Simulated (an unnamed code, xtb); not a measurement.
PBE against CCSD(T) for SiH(OH), multiplicity 1. Each level is taken at its own relaxed geometries (xtb for GFN2-xTB; the unnamed code for the rest; where no basis is named, def2-TZVP; correlated levels with the program's default frozen cores; DFT functionals carry a dispersion term only where D3 is named; B3LYP without a tag has the VWN-RPA local term).

The structure compared is the lowest at CCSD(T) among those that both levels reach and that pass the checks made (modes over 15 cm⁻¹, clear bonding, no singlet with degenerate open orbitals and, where defined, T1 under 0.022 for singlets or 0.03 for open shells and <S²> within 0.1 of the pure value). Its geometry at CCSD(T):

```xyz
4

Si     0.5881     0.0000    -0.6914
H      1.6566     0.0000     0.3926
O     -0.6927     0.0000     0.3693
H     -1.5519     0.0000    -0.0705
```
Charge 0, spin multiplicity 1.

| quantity | GFN2-xTB | B3LYP/6-31G* | PBE | CCSD(T) |
|---|---|---|---|---|
| bent, 98° (Cs) above bent, 95° (Cs) [another conformation, H–O–Si–H torsions 0° against 180°] (kcal/mol) | -2.2 | 0.7 | (withheld) | 0.2 |
| mean O–H bond (Å) | 0.952 | 0.970 | (withheld) | 0.965 |
| mean O–Si bond (Å) | 1.650 | 1.678 | (withheld) | 1.663 |
| mean Si–H bond (Å) | 1.481 | 1.533 | (withheld) | 1.522 |
| highest mode (cm⁻¹) | 3694 | 3768 | (withheld) | 3826 |
| harmonic zero-point energy (kcal/mol) | 12.33 | 13.08 | (withheld) | 13.16 |

Estimate the withheld PBE values from the levels shown.


- bent, 98° (Cs) above bent, 95° (Cs) [another conformation, H–O–Si–H torsions 0° against 180°] (kcal/mol), PBE: 0.2
- mean O–H bond (Å), PBE: 0.973
- mean O–Si bond (Å), PBE: 1.680
- mean Si–H bond (Å), PBE: 1.546
- highest mode (cm⁻¹), PBE: 3715
- harmonic zero-point energy (kcal/mol), PBE: 12.64

PBE − CCSD(T): bent, 98° (Cs) above bent, 95° (Cs) [another conformation, H–O–Si–H torsions 0° against 180°] (kcal/mol) 0.0; mean O–H bond (Å) +0.008; mean O–Si bond (Å) +0.017; mean Si–H bond (Å) +0.023; highest mode (cm⁻¹) -112; harmonic zero-point energy (kcal/mol) -0.52.

Energy differences are electronic, without zero-point terms. The ab initio and DFT runs are restricted. Only some starts were tried; other isomers or loose complexes may lie lower. Modes are matched by rank, not by symmetry. 

CCSD(T) is a level with limits of its own, so these are differences from it and not errors. Differences are taken before rounding.
CCSD(T): The log notes that the restricted HF determinant, a minimum among restricted ones, is lowered by spin polarisation, as is common in HF with low-lying triplets, stretched bonds or diradicals.
Bonds are judged by distance (1.2 times the sum of covalent radii, 1.32 for bridging hydrogen, 1.5 where pieces are held stiffly; atoms across a flat four-ring of two O, N, S or halogen bridges, and doubly bridged s-block atoms, are not joined).
